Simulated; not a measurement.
`OC[CH2][SnH3]` + `[SiH3]S` → `[SiH3][S][SnH3]` + `CCO`  (ligand exchange at the Sn–C bond)

Program: an electronic-structure code. Geometries: PBE0-D4/def2-TZVP. ΔE: electronic, gas phase. CCSD(T)/CBS adds triple-zeta CCSD(T) − MP2 to the extrapolated MP2 energy (def2 sets, frozen cores). Functionals use def2-TZVPP. B3LYP here is the variant with VWN-RPA as its local correlation; programs differ in this. Elements past krypton have def2 core potentials. For Sn outer-core shells are correlated without core-valence functions, which leaves a few kJ/mol of doubt a bond. Each species was taken in one conformer, which may not be the lowest.

| level | ΔE (kJ/mol) |
| --- | --- |
| PBE-D4 | -92.1 |
| PBE | -90.7 |
| PBE0 | -93.3 |
| B3LYP | -91.6 |
| SCS-MP2/def2-TZVPP | -87.8 |
| CCSD/def2-TZVPP | -85.4 |
| SCS-MP2/def2-QZVPP | -91.0 |
| HF/CBS(def2) | -100.5 |

What does CCSD(T)/CBS give? (Best estimate.)

The program gave: -90.7 kJ/mol. The listed levels differ from it by -1.4, 0.0, -2.6, -0.9, 2.9, 5.3, -0.3, -9.8 kJ/mol.

Largest T1 diagnostic among the species: 0.013.

In def2-TZVPP, CCSD(T) changes the Hartree–Fock value by +14.9 kJ/mol (the triples alone add +0.2 kJ/mol) and MP2 changes it by +12.1 kJ/mol.

CCSD(T)/CBS has its own doubt, a few kJ/mol and more with outer-core shells, so smaller differences from it don't rank the levels.

Wall-clock times of runs on species here (6 to 12 atoms): PBE-D4/def2-TZVPP single point (4 runs), 1.5 to 4 s each; CCSD(T)/def2-TZVPP single point (4 runs), 8 s to 2.9 min each. They ran on 2 to 4 threads of Arm Neoverse V1 or Arm Neoverse V2 (where recorded). Some hosts were shared with other jobs. The program was a development build.
